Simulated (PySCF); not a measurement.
Al2(mu-NH2)2(H)4 (Al2H8N2), SMILES [AlH2][NH2].[NH2][AlH2] (of the two monomers; the molecule is their bridged dimer), neutral, multiplicity 1. Atoms are numbered in the order given.

```xyz
12

Al     0.0000     0.0000    -1.4302
Al     0.0000     0.0000     1.4302
N      0.0000    -1.3637     0.0000
H      0.8173    -1.9781     0.0000
H     -0.8173    -1.9781     0.0000
H     -1.4001     0.0000    -2.1828
H      1.4001     0.0000    -2.1828
N      0.0000     1.3637     0.0000
H      0.8173     1.9781     0.0000
H     -0.8173     1.9781     0.0000
H     -1.4001     0.0000     2.1828
H      1.4001     0.0000     2.1828
```
Charge 0, spin multiplicity 1.

Coordinates come from a B3LYP-D3(BJ)/def2-SVP optimisation. The isomer is the one that the SMILES or the coordinates give; other isomers of the formula were not compared.

Two levels are set side by side: PBE/pcSseg-1 (PySCF) and PBE0/pcSseg-1 (PySCF). GIAO shifts against NH3 (¹⁵N), TMS (¹H) at the same level; non-relativistic, no solvent, atoms listed together averaged. Differences are taken from unrounded values.

| quantity | PBE0 | PBE | PBE minus PBE0 |
|---|---|---|---|
| δ(¹⁵N) of N3, N8 (ppm) | 28.5 | 34.1 | 5.6 |
| δ(¹H) of H4, H5, H9, H10 (ppm) | 1.23 | 1.21 | -0.02 |
| δ(¹H) of H6, H7, H11, H12 (ppm) | 4.55 | 4.74 | 0.20 |

Rough cost on one machine, each run with all the roots and properties that it gave: PBE0 against PBE within a factor of 2.
